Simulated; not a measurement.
The thorium ion Th2+, 88 electrons, occupied as [Rn] 5f1 6d1 (the NIST ground configuration).

Method: Dirac Kohn-Sham, HCTH/407, spin-unpolarised, spherical densities, finite nucleus; open shells fill j = l - 1/2 first; Fermi nuclear charge, rms radius 5.7848 fm; computed with a radial shooting solver on a logarithmic mesh with Libxc functionals.

Energy parts (hartree):
total: -26535.3605
kinetic: 32079.8386
electron-nucleus: -68057.9707
Hartree: 9916.3128
exchange-correlation: -473.5412

Orbitals (lengths in bohr, moments of r in powers of bohr; <r^-3> diverges for s and p1/2; r(max) is where P^2 peaks):
orbital  occ.  eigenvalue (hartree)      <r^2>      <r>    r(max)  <r^-3>
1s1/2       2             -4029.496  0.0002789  0.01411  0.008457       -
2s1/2       2             -747.2683   0.004122  0.05848   0.05022       -
2p1/2       2             -720.9357   0.002849  0.04746   0.03601       -
2p3/2       4             -594.8156   0.004016  0.05740   0.04469   32630
3s1/2       2             -187.6107    0.02664   0.1521    0.1416       -
3p1/2       2             -175.4687    0.02396   0.1430    0.1311       -
3p3/2       4             -146.5673    0.03011   0.1609    0.1484    8018
3d3/2       4             -126.8946    0.02264   0.1389    0.1143    1425
3d5/2       6             -120.9513    0.02429   0.1442    0.1189    1110
4s1/2       2             -47.43540     0.1242   0.3315    0.3155       -
4p1/2       2             -41.96796     0.1241   0.3301    0.3115       -
4p3/2       4             -34.50593     0.1523   0.3661    0.3453    2090
4d3/2       4             -25.66949     0.1526   0.3638    0.3334   346.6
4d5/2       6             -24.28593     0.1617   0.3748    0.3433   263.0
4f5/2       6             -12.67305     0.1581   0.3668    0.2935   63.84
4f7/2       8             -12.31945     0.1627   0.3722    0.2979   59.91
5s1/2       2             -10.70299     0.5443   0.6977    0.6606       -
5p1/2       2              -8.61266     0.5951   0.7279    0.6812       -
5p3/2       4              -6.89954     0.7315   0.8072    0.7530   477.7
5d3/2       4              -3.82706     0.9489   0.9137    0.8204   64.22
5d5/2       6              -3.57523      1.010   0.9425    0.8444   48.07
5f5/2       1              -0.52415      3.237    1.613     1.151   4.406
5f7/2       0              -0.50131      3.441    1.661     1.175   4.006
6s1/2       2              -2.05483      2.681    1.550     1.422       -
6p1/2       2              -1.46145      3.370    1.733     1.558       -
6p3/2       4              -1.18167      4.288    1.955     1.748   75.69
6d3/2       1              -0.51918      9.233    2.839     2.338   5.667
6d5/2       0              -0.49736      9.953    2.949     2.424   4.142
7s1/2       0              -0.53125      15.40    3.728     3.428       -
7p1/2       0              -0.40487      20.59    4.318     4.045       -
7p3/2       0              -0.36377      24.11    4.675     4.417   11.91

The highest occupied level is 6d3/2 at -14.128 eV. The configuration is held as typed, so some empty levels lie below it. The density falls to 0.001 e/bohr^3 at r = 4.13 bohr.

Timing: the run behind this needed 0.2 s (wall time) on one thread (processor not recorded).
